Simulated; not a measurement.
`C[NH][ZnH]` + `O[SiH3]` → `[SiH3][O][ZnH]` + CH₃NH₂ at 700 K and 1 bar (ligand exchange at a Zn–N bond).

Isolated molecules relaxed with PBE0-D4/def2-TZVP; ΔE leaves out vibrations. CBS: MP2 limit from def2 TZ/QZ plus the TZ coupled-cluster correction, frozen cores. Scalar relativity is left out up to krypton.

```tsv
species	CCSD(T)/CBS energy (Eh)	H − E (kJ/mol)	S (J/(mol·K))
`C[NH][ZnH]`	-1874.12279	211.9	386.4
`O[SiH3]`	-366.69042	144.6	321.7
`[SiH3][O][ZnH]`	-2145.08513	151.0	416.1
CH₃NH₂	-95.75281	207.6	296.6
```

H − E and S are ideal-gas, rigid-rotor, harmonic terms from PBE0-D4/def2-TZVP, for one conformer and one mirror image of each species. 1 Eh = 2625.50 kJ/mol, R = 8.31446 J/(mol·K).

**Question.** By hand: ΔE, ΔH, ΔS and ΔG.

**Answer.** ΔE = (-2145.08513) + (-95.75281) − (-1874.12279) − (-366.69042) = -0.02473 Eh = -64.9 kJ/mol. Δ(H − E) = 151.0 + 207.6 − 211.9 − 144.6 = 2.1, so ΔH = -62.8 kJ/mol. ΔS = 416.1 + 296.6 − 386.4 − 321.7 = 4.6 J/(mol·K). ΔG = -62.8 − 700 × (4.6)/1000 = -66.0 kJ/mol.

**Question.** By hand: the equilibrium constant, and the temperature at which ΔG would vanish if ΔH and ΔS stayed fixed.

**Answer.** log₁₀ K = −ΔG/(RT ln 10) = 4.9. ΔH and −TΔS have one sign here, so there is no such temperature.

The number of gas molecules stays the same, so ΔS is small and ΔH decides. A doubt of 5 kJ/mol in ΔE shifts log₁₀ K by 0.4 here. Other conformers and mirror images would add mixing entropy, several J/(mol·K) or more a flexible species. Modes under 60 cm⁻¹, often nearly free rotors, make the harmonic entropy too high. These are equilibria of isolated gas molecules and say nothing of rates. Largest T1 diagnostic: 0.016 (customary marks: 0.02 for closed shells, 0.045 for open ones).

ΔS is within the doubt of such terms, so its sign, and with it that verdict, could turn.

Wall-clock times of runs on species here (6 to 8 atoms): PBE0-D4/def2-TZVP relaxation (4 runs), 4.4 to 20 s each; PBE0-D4/def2-TZVP vibrational analysis (4 runs), 22 to 59 s each. They ran on 2 to 4 threads of Intel Xeon Platinum 8581C (where recorded). Some hosts were shared, so the times are rough. The program was a development build.
